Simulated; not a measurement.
Reactions of C2H8S2Si (`C[SiH2]CSS`).

Program: an electronic-structure code. Geometries: PBE0-D4/def2-TZVP. ΔE: electronic, gas phase. CCSD(T)/CBS is the MP2 limit (def2-TZVPP, def2-QZVPP) plus CCSD(T) − MP2 in def2-TZVPP, frozen cores. This one scheme is used for every species, atoms too. DFT in def2-TZVPP. No spin–orbit coupling; open shells (•) take unrestricted orbitals. Spin–orbit coupling would lower the free atoms: a little for C, S, Si. Bonds to Br are less sure, by a few kJ/mol each and by 10 to 20 or more in all where they break to atoms, as the def2 sets lack core-valence functions. Scalar relativity is left out up to krypton. One conformer a species, not always the lowest.

```json
{"reaction": "`C[SiH2]CSS` + `N[SiH](O)O` → `C[SiH2]N[SiH](O)O` + `CSS`", "ωB97M-V (eV)": "-0.64"}
{"reaction": "`C[SiH2]CSS` + H–F → `FCSS` + `C[SiH3]`", "ωB97M-V (eV)": "0.76"}
{"reaction": "`C[SiH2]CSS` + HBr → `C[SiH2]Br` + `CSS`", "ωB97M-V (eV)": "-1.06"}
{"reaction": "`C[SiH2]CSS` + `C=N` → `C=NC[SiH2]C` + `SS`", "ωB97M-V (eV)": "0.20"}
{"reaction": "`C[SiH2]CSS` → 2 C• + 8 H• + 2 S• + Si•", "ωB97M-V (eV)": "45.87"}
{"reaction": "`C[SiH2]CSS` → `CCSS[SiH3]`", "ωB97M-V (eV)": "-0.23"}
{"reaction": "`C[SiH2]CSS` + `N[SiH3]` → `C[SiH2]N[SiH3]` + `CSS`", "ωB97M-V (eV)": "-0.65"}
{"reaction": "`C[SiH2]CSS` → `C[Si](C)(S)S`", "ωB97M-V (eV)": "-2.26"}
{"reaction": "`C[SiH2]CSS` → `[SiH3]CSCS`", "ωB97M-V (eV)": "0.81"}
{"reaction": "`C[SiH2]CSS` + NH₃ → `NCSS` + `C[SiH3]`", "ωB97M-V (eV)": "0.59"}
```

Task: Give the CCSD(T)/CBS values in the same order. (Estimate.)

Result: Computed: -0.64, 0.90, -1.07, 0.23, 45.62, -0.28, -0.65, -2.27, 0.77, 0.62 eV.

Largest T1 diagnostic: 0.012, for `FCSS`.

Wall times of runs on species here (2 to 15 atoms): PBE0-D4/def2-TZVPP single point (19 runs), 0.15 to 13 s each on 2 to 4 threads, plus one NVIDIA H100 GPU for one of the runs; PBE0-D4/def2-TZVP vibrational analysis (17 runs), 1.2 s to 9.5 min each on 2 to 4 threads. They ran on various AMD EPYC, Arm Neoverse and Intel Xeon processors (where recorded). Some hosts and some GPUs were shared, so the times are rough. The program was a development build.
